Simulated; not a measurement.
The bohrium ion Bh2.5+, 104.5 electrons, occupied as [Rn] 5f14 7s2 6d(up 1.25, down 1.25) (fractional occupations, a model configuration). Calculated with a radial shooting solver on a logarithmic mesh with Libxc functionals: scalar-relativistic Kohn-Sham, PBE, spin-polarised, spherical densities, finite nucleus; Fermi nuclear charge, rms radius 5.97 fm (estimated from 0.836 A^(1/3) + 0.57 fm).

Unscreened Slater integrals over Kohn-Sham orbitals (hartree). They are taken over the spin-up orbitals.

F0(6d,6d): 0.47826
F2(6d,6d): 0.25646
F4(6d,6d): 0.17195
F0(6d,7s): 0.40282
G2(6d,7s): 0.14669
F0(6d,5f): 0.59528
F2(6d,5f): 0.17937
F4(6d,5f): 0.090168
G1(6d,5f): 0.069802
G3(6d,5f): 0.059717
G5(6d,5f): 0.047269
F0(7s,7s): 0.36310
F0(7s,5f): 0.45928
G3(7s,5f): 0.023268
F0(5f,5f): 1.0939
F2(5f,5f): 0.55324
F4(5f,5f): 0.36638
F6(5f,5f): 0.27119

Derived for the open shells (J is the average intra-shell exchange parameter used in DFT+U). 6d: Racah B = F2/49 - 5 F4/441 = 0.003284 hartree, C = 35 F4/441 = 0.01365 hartree, C/B = 4.16, F4/F2 = 0.670, J = (F2 + F4)/14 = 0.03060 hartree.

Time and hardware: the calculation behind this took 0.48 s of wall time on one thread (processor not recorded).
